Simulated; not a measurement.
Reaction (cleavage of the Si–Si bond): `O[SiH](F)[Si](O)(O)O` + `CN[SiH2]Cl` → `CN([SiH2]Cl)[SiH](O)F` + `O[SiH](O)O`

Calculated with an electronic-structure code (gas phase, PBE0-D4/def2-TZVP geometries, no zero-point term in ΔE). CBS: MP2 limit from def2 TZ/QZ plus the TZ coupled-cluster correction, frozen cores. Each species was taken in one conformer, which may not be the lowest.

| species | CCSD(T)/CBS(def2) energy (Eh) |
| --- | --- |
| `O[SiH](F)[Si](O)(O)O` | -981.94318 |
| `CN[SiH2]Cl` | -845.29269 |
| `CN([SiH2]Cl)[SiH](O)F` | -1310.10150 |
| `O[SiH](O)O` | -517.17167 |

(1) Work out ΔE.

Largest T1 diagnostic among the species: 0.012.

Results:

(1) ΔE = (-1310.10150) + (-517.17167) − (-981.94318) − (-845.29269) = -0.03730 Eh = -97.9 kJ/mol.

From PBE to PBE0 (25 % exact exchange), in def2-TZVPP and without D4, ΔE moves by −10.2 kJ/mol. The D4 term adds −6.6 kJ/mol with B3LYP and −3.5 kJ/mol with PBE0; it sums over pairs of atoms, weighted by their polarisabilities, and B3LYP, whose exchange is more repulsive, gets the larger term.

B3LYP here is the variant with VWN-RPA as its local correlation; programs differ in this.

Wall-clock times of runs on species here: PBE0-D4/def2-TZVP vibrational analysis (2 runs), 90 s to 2.5 min each. They ran on 2 threads (processor not recorded). Development build of the program.
